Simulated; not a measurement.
The californium ion Cf2+, configuration [Rn] 5f9 7p1 (not the ground configuration).

Method: scalar-relativistic Kohn-Sham, PBE, spin-polarised, spherical densities, finite nucleus; open shells are filled with parallel spins first (spin-orbit coupling, left out, can overturn this in heavy ions); Fermi nuclear charge, rms radius 5.84 fm (estimated from 0.836 A^(1/3) + 0.57 fm); computed with a radial shooting solver on a logarithmic mesh with Libxc functionals.

Energy parts (hartree):
total: -32912.0048
kinetic: 39783.4097
electron-nucleus: -84231.0121
Hartree: 12064.8331
exchange-correlation: -529.2355

Orbitals (lengths in bohr, moments of r in powers of bohr; <r^-3> diverges for s and p1/2; r(90%) holds 90 % of the orbital's charge):
[
 {"orbital": "1s up", "occ.": "1", "eigenvalue (hartree)": "-4979.844", "r(90%)": "0.0231", "<r^-3>": "-"},
 {"orbital": "1s down", "occ.": "1", "eigenvalue (hartree)": "-4979.843", "r(90%)": "0.0231", "<r^-3>": "-"},
 {"orbital": "2s up", "occ.": "1", "eigenvalue (hartree)": "-955.1179", "r(90%)": "0.0815", "<r^-3>": "-"},
 {"orbital": "2s down", "occ.": "1", "eigenvalue (hartree)": "-955.1170", "r(90%)": "0.0815", "<r^-3>": "-"},
 {"orbital": "2p up", "occ.": "3", "eigenvalue (hartree)": "-775.0564", "r(90%)": "0.0809", "<r^-3>": "62450"},
 {"orbital": "2p down", "occ.": "3", "eigenvalue (hartree)": "-775.0555", "r(90%)": "0.0809", "<r^-3>": "62450"},
 {"orbital": "3s up", "occ.": "1", "eigenvalue (hartree)": "-246.5926", "r(90%)": "0.198", "<r^-3>": "-"},
 {"orbital": "3s down", "occ.": "1", "eigenvalue (hartree)": "-246.5678", "r(90%)": "0.198", "<r^-3>": "-"},
 {"orbital": "3p up", "occ.": "3", "eigenvalue (hartree)": "-197.3260", "r(90%)": "0.210", "<r^-3>": "15530"},
 {"orbital": "3p down", "occ.": "3", "eigenvalue (hartree)": "-197.2997", "r(90%)": "0.210", "<r^-3>": "15530"},
 {"orbital": "3d up", "occ.": "5", "eigenvalue (hartree)": "-158.5905", "r(90%)": "0.198", "<r^-3>": "1622"},
 {"orbital": "3d down", "occ.": "5", "eigenvalue (hartree)": "-158.5698", "r(90%)": "0.198", "<r^-3>": "1623"},
 {"orbital": "4s up", "occ.": "1", "eigenvalue (hartree)": "-65.68418", "r(90%)": "0.413", "<r^-3>": "-"},
 {"orbital": "4s down", "occ.": "1", "eigenvalue (hartree)": "-65.66844", "r(90%)": "0.413", "<r^-3>": "-"},
 {"orbital": "4p up", "occ.": "3", "eigenvalue (hartree)": "-49.62639", "r(90%)": "0.453", "<r^-3>": "4224"},
 {"orbital": "4p down", "occ.": "3", "eigenvalue (hartree)": "-49.61341", "r(90%)": "0.453", "<r^-3>": "4222"},
 {"orbital": "4d up", "occ.": "5", "eigenvalue (hartree)": "-34.87958", "r(90%)": "0.479", "<r^-3>": "407.2"},
 {"orbital": "4d down", "occ.": "5", "eigenvalue (hartree)": "-34.86503", "r(90%)": "0.479", "<r^-3>": "407.1"},
 {"orbital": "4f up", "occ.": "7", "eigenvalue (hartree)": "-19.78116", "r(90%)": "0.485", "<r^-3>": "93.38"},
 {"orbital": "4f down", "occ.": "7", "eigenvalue (hartree)": "-19.75765", "r(90%)": "0.485", "<r^-3>": "93.37"},
 {"orbital": "5s up", "occ.": "1", "eigenvalue (hartree)": "-15.61913", "r(90%)": "0.831", "<r^-3>": "-"},
 {"orbital": "5s down", "occ.": "1", "eigenvalue (hartree)": "-15.54366", "r(90%)": "0.829", "<r^-3>": "-"},
 {"orbital": "5p up", "occ.": "3", "eigenvalue (hartree)": "-10.51472", "r(90%)": "0.947", "<r^-3>": "1068"},
 {"orbital": "5p down", "occ.": "3", "eigenvalue (hartree)": "-10.41781", "r(90%)": "0.945", "<r^-3>": "1075"},
 {"orbital": "5d up", "occ.": "5", "eigenvalue (hartree)": "-5.52669", "r(90%)": "1.12", "<r^-3>": "86.11"},
 {"orbital": "5d down", "occ.": "5", "eigenvalue (hartree)": "-5.41284", "r(90%)": "1.12", "<r^-3>": "86.78"},
 {"orbital": "5f up", "occ.": "7", "eigenvalue (hartree)": "-0.99185", "r(90%)": "1.77", "<r^-3>": "10.35"},
 {"orbital": "5f down", "occ.": "2", "eigenvalue (hartree)": "-0.88014", "r(90%)": "1.83", "<r^-3>": "10.16"},
 {"orbital": "6s up", "occ.": "1", "eigenvalue (hartree)": "-2.88751", "r(90%)": "1.82", "<r^-3>": "-"},
 {"orbital": "6s down", "occ.": "1", "eigenvalue (hartree)": "-2.78513", "r(90%)": "1.84", "<r^-3>": "-"},
 {"orbital": "6p up", "occ.": "3", "eigenvalue (hartree)": "-1.66125", "r(90%)": "2.29", "<r^-3>": "173.1"},
 {"orbital": "6p down", "occ.": "3", "eigenvalue (hartree)": "-1.58632", "r(90%)": "2.33", "<r^-3>": "166.0"},
 {"orbital": "7p up", "occ.": "1", "eigenvalue (hartree)": "-0.45975", "r(90%)": "5.76", "<r^-3>": "22.93"}
]

The highest occupied level is 7p up at -12.511 eV. Spin moment in Bohr magnetons: 6. Summed over all electrons, <r^2> = 67.81 bohr^2, which gives a Langevin (diamagnetic) susceptibility term of -53.7 x 10^-6 cm^3/mol. The spin density at the nucleus is -17.61 e/bohr^3 (1s -0.28, 2s -2.83, 3s -21.75, 4s 20.85, 5s -75.64, 6s 62.03).

Run time: the run behind this needed 0.27 s on one thread (processor not recorded).
